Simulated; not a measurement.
Species: Ni7+. Configuration: [Ne] 3s2 3p(1/2: 2, 3/2: 3) 3d(3/2: 4, 5/2: 0) (not the ground configuration).

All-electron calculation, Dirac Kohn-Sham, relativistic LDA (MacDonald-Vosko exchange, VWN5 correlation), spin-unpolarised, spherical densities, finite nucleus; Fermi nuclear charge, rms radius 3.7757 fm. Program: a radial shooting solver on a logarithmic mesh with Libxc functionals.

Energy parts (hartree):
| part | energy |
|---|---|
| total | -1498.30747 |
| kinetic | 1520.09024 |
| electron-nucleus | -3484.20557 |
| Hartree | 520.31832 |
| exchange-correlation | -54.51047 |

Orbitals (lengths in bohr, moments of r in powers of bohr; <r^-3> diverges for s and p1/2):
| orbital | occ. | eigenvalue (hartree) | <r^-3> | <r^2> |
|---|---|---|---|---|
| 1s1/2 | 2 | -306.0302 | - | 0.003961 |
| 2s1/2 | 2 | -41.69132 | - | 0.07102 |
| 2p1/2 | 2 | -37.18249 | - | 0.05588 |
| 2p3/2 | 4 | -36.54311 | 605.2 | 0.05744 |
| 3s1/2 | 2 | -9.25131 | - | 0.5657 |
| 3p1/2 | 2 | -7.83355 | - | 0.5890 |
| 3p3/2 | 3 | -7.73756 | 91.54 | 0.6010 |
| 3d3/2 | 4 | -5.38166 | 11.06 | 0.6282 |
| 3d5/2 | 0 | -5.36736 | 10.86 | 0.6318 |

The highest occupied level is 3d3/2 at -146.44 eV. The density falls to 0.001 e/bohr^3 at r = 2.05 bohr. Summed over all electrons, <r^2> = 7.117 bohr^2, which gives a Langevin (diamagnetic) susceptibility term of -5.64 x 10^-6 cm^3/mol.

Timing: the calculation behind this took 0.07 s on one thread (processor not recorded).
